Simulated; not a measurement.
Question: Name a neutral molecule of B, Br, C, Si and H with LUMO energy (ωB97M-V/def2-TZVPP) between -0.35 and -0.05 eV and HOMO–LUMO gap (PBE0/def2-TZVPP) between 5.25 and 5.55 eV (PBE0-D4/def2-TZVP geometry).

Answer: `C[SiH2]BBr` (-0.30 eV, 5.35 eV). Other molecules can fit too; these were computed, each in one conformer that needn't be the lowest.

Wall-clock time of a run on this molecule: PBE0-D4/def2-TZVP relaxation, 27 s. It ran on 4 threads of Intel Xeon at 2.6 GHz. Shared host; development build.
